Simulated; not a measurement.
## Worked example: C2H7FSi + SiH3(SnH3) → C2H10Si2 + SnH3F

Species: C2H7FSi `CC[SiH2]F`, singlet; SiH3(SnH3), singlet; C2H10Si2 `CC[SiH2][SiH3]`, singlet; SnH3F `[F][SnH3]`, singlet. The partners trade F for SiH3: Si–F and Sn–SiH3 bonds give way to Si–SiH3 and Sn–F.

Shapes, held fixed at every level: PBE0-D4/def2-TZVP. Flexible molecules stand in one conformer, not always the lowest. Programs: an electronic-structure code. The zero-point and thermal change to 298 K, harmonic and unscaled (PBE0-D4/def2-TZVP), is -1.8 kJ/mol.

At CCSD(T)/def2-TZVPP; 1 Eh = 2625.50 kJ/mol:

```
   species  energy (Eh)
   C2H7FSi  -469.141404
SiH3(SnH3)  -506.285385
  C2H10Si2  -660.180760
     SnH3F  -315.202823
```

Task: Work out ΔH(298 K) of the reaction at this level.

Result: 
1. Products less reactants: (-660.180760) + (-315.202823) − [(-469.141404) + (-506.285385)] = 0.043206 Eh = +113.4 kJ/mol.
2. With the thermal change: +113.4 + (-1.8) = +111.6 kJ/mol.

Other levels give +94.0 (PBE-D4/def2-TZVPP) to +118.7 kJ/mol (HF/def2-TZVPP). No measured value is set beside it here. For atoms past krypton def2 sets carry core potentials with scalar relativity. Outer-core shells of Sn are correlated, in sets that cover them unevenly.

Timing: 28 timed runs behind this (inputs of 5 to 14 atoms) took 0.85 s to 3.1 min of wall time each (median 4.1 s), on 2 to 4 threads of AMD EPYC 7R13 or Arm Neoverse V1 (where recorded), plus one NVIDIA H100 GPU for 2 of the runs. Some hosts and some GPUs were shared with other jobs. The program was a development build.
